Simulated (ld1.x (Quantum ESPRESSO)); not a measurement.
# Configuration tests for copper (Cu) (PAW)

```json
{
  "Element": "Cu (Z = 29)",
  "Generator": "ld1.x (Quantum ESPRESSO) 7.5",
  "Type": "PAW",
  "Functional": "LDA (PZ)",
  "Relativity": "scalar-relativistic",
  "Frozen core": "[Ne]",
  "Valence charge": "19",
  "Reference configuration": "3s2 3p6 3d10 4s0 4p0 (charge +1)",
  "Partial waves": "3s (bound): rcut 1.00, rcutus 1.10 bohr; 4s (bound, empty): rcut 1.00, rcutus 1.10 bohr; 3p (bound): rcut 1.35, rcutus 1.65 bohr; 4p (bound, empty): rcut 1.35, rcutus 1.65 bohr; 3d (bound): rcut 1.00, rcutus 1.10 bohr; 3d channel at 0.5 Ry: rcut 1.00, rcutus 1.10 bohr",
  "Local potential": "all-electron potential smoothed inside 1.30 bohr (lloc = -1)",
  "Core correction": "Bessel-smoothed model core inside 0.80 bohr",
  "Augmentation charge": "PSQ, inside the norm-conserving radii"
}
```

Energies are relative to the spin-unpolarised reference configuration 3s2 3p6 3d10 4s0 4p0; without spin polarisation the order of configurations can differ from experiment. Spin-polarised rows fill each open shell by Hund’s rule, majority spin first.

Its overlap operator is not positive definite in a basis up to 400 Ry (lowest eigenvalue s -0.63), so the file is unfit for use: the generalised eigenproblem breaks down once the basis is large enough, and its test numbers describe a broken file.

```tsv
valence configuration	charge	ΔE all-electron (eV)	error AE − PS (meV)
3s2 3p6 3d10 4s1 4p0	0	-8.434	-21
3s2 3p6 3d9 4s0 4p0	+2	21.687	+312
3s2 3p6 3d8 4s0 4p0	+3	61.051	+847
3s2 3p6 3d10 4s0 4p1	0	-4.177	-1.8
3s1 3p6 3d10 4s1 4p0	+1	113.294	+152
3s2 3p6 3d9 4s1 4p1	0	-1.500	+497
3s2 3p6 3d10 4s0.5 4p0	+0.5	-5.132	-6.2
3s2 3p6 3d10 4s1 4p0 (spin-polarised)	0	-8.618	-20
3s2 3p6 3d9 4s0 4p0 (spin-polarised)	+2	21.445	+313
```

The ghost test of this file was not conclusive.

The run behind this took 2.3 s on one thread (processor not recorded).
